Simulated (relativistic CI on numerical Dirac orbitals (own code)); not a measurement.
Crystal-field levels of Bk2+, 5f9

Calculated by Dirac-Coulomb-Breit CI, orbitals from a KLI potential per configuration, model QED, valence Slater integrals scaled by 0.75, one configuration in a parametric crystal field (own radial code).

Field parameters in Wybourne normalisation; cubic f-shell fields have B⁴₄ = √(5/14) B⁴₀ and B⁶₄ = −√(7/2) B⁶₀. The field is a parameter set, without covalency.

S and J are read from ⟨S²⟩ = S(S + 1) and ⟨J²⟩ = J(J + 1) of each level; they are not fictitious spins.

C2v, B20 = 830, B22 = -280, B40 = 1090, B42 = 190, B44 = 130, B60 = -1010, B62 = 260, B64 = -150, B66 = 960 cm⁻¹, the lowest 10 levels:

| E (cm⁻¹) | Degeneracy | S | J |
| --- | --- | --- | --- |
| 0.0 | 2 | 2.21 | 7.50 |
| 292 | 2 | 2.20 | 7.49 |
| 349 | 2 | 2.20 | 7.50 |
| 453 | 2 | 2.20 | 7.50 |
| 482 | 2 | 2.21 | 7.50 |
| 492 | 2 | 2.20 | 7.50 |
| 506 | 2 | 2.20 | 7.50 |
| 625 | 2 | 2.19 | 7.50 |
| 6130 | 2 | 1.92 | 4.92 |
| 6179 | 2 | 1.85 | 4.69 |

Principal g values of the ground doublet: 0.02, 0.04, 19.21.

Oh, B40 = -940, B60 = 870 cm⁻¹, the lowest 10 levels:

```csv
E (cm⁻¹),Degeneracy,Irrep,S,J
0.0,2,Γ7,2.21,7.50
21.1,4,Γ8,2.20,7.50
67.9,4,Γ8,2.20,7.50
209,2,Γ6,2.20,7.49
273,4,Γ8,2.19,7.49
5882,4,Γ8,1.84,4.66
6031,4,Γ8,2.03,5.29
6135,4,Γ8,1.88,4.81
6258,2,Γ6,1.97,5.10
6270,4,Γ8,2.10,5.55
```

Principal g values of the ground doublet: 7.32, 7.32, 7.32.

The next free-ion level lies 5982 cm⁻¹ above the lowest; the field splits the ground level into components whose J stays near 15/2 as long as their spread is small against that gap.

Levels of this model without a field, named by their leading LS term (the scale mimics covalency, so terms lie below those of the real free ion): 6H°_15/2 0, 4F°_9/2 5982, 6F°_11/2 6139, 6H°_13/2 6604, 6H°_11/2 9897, 4D°_3/2 10752, 6H°_9/2 10940, 6F°_7/2 11569 cm⁻¹.
